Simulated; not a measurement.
Series Nb(NMe)X3: r2SCAN-D4/def2-TZVP single points on relaxed structures, gas phase. Core potentials for Nb, no spin–orbit coupling. Binding counts from free atoms in the multiplicity of their measured ground term, without zero-point energy. Names give formal oxidation states. The structures are stationary points that may keep the symmetry of their start. Remarks come from the PBE and PBE0 runs and from stability tests at other levels; not every state was tested. HOMO above LUMO (over both spins in singlets and doublets, within one spin in higher multiplets; at PBE or PBE0), or a gap under 0.15 eV within one spin, warns that the state may not be the lowest or that an electron is smeared out.

```tsv
species	atoms	state	geometry	HOMO (eV)	LUMO (eV)	gap (eV)	vertical triplet (eV)	binding per atom (eV)	point group (within 0.1 Å)	remarks
Nb(NMe)Cl3 (CH3Cl3NNb)	9	singlet	PBE-D4/def2-SVP	-7.22	-3.40	3.83	3.44	4.06	C3	restricted SCF unstable in HF
Nb(NMe)(NMe2)3 (C7H21N4Nb)	33	singlet	PBE-D4/def2-SVP	-4.60	-0.68	3.91	3.72	4.03	C3	gap within one spin near zero at PBE or PBE0 (triplet)
```

Estimate the rows for Nb(NMe)(NH2)3 (CH9N4Nb) (singlet, PBE0-D4/def2-SVP geometry).


```
                species  atoms    state          geometry  HOMO (eV)  LUMO (eV)  gap (eV)  vertical triplet (eV)  binding per atom (eV)  point group (within 0.1 Å)                                                                            remarks
Nb(NMe)(NH2)3 (CH9N4Nb)     15  singlet  PBE0-D4/def2-SVP      -5.52      -0.56      4.96                   4.47                   3.86                          C3  gap within one spin near zero at PBE or PBE0 (triplet), HOMO above LUMO (triplet)
```

The gap (eV) runs from 3.83 (Nb(NMe)Cl3) to 4.96 (Nb(NMe)(NH2)3). The vertical triplet (eV) runs from 3.44 (Nb(NMe)Cl3) to 4.47 (Nb(NMe)(NH2)3).

Cost: 12 of the runs behind this (inputs of 9 to 33 atoms) needed 3.3 to 77 s of wall time each (median 9 s), on 2 to 4 threads of AMD EPYC 7R13 or Arm Neoverse V1, plus one NVIDIA H100 GPU for 4 of the runs. Of these: PBE0-D4/def2-TZVP single point (3 runs, 9 to 33 atoms), 3.7 to 8 s each on 2 to 4 threads, plus one NVIDIA H100 GPU for one of the runs; PBE0-D4/def2-SVP relaxation (15 atoms), 77 s on 2 threads. This isn't a like-for-like benchmark. The hosts and some GPUs were shared, and the program was a development build.
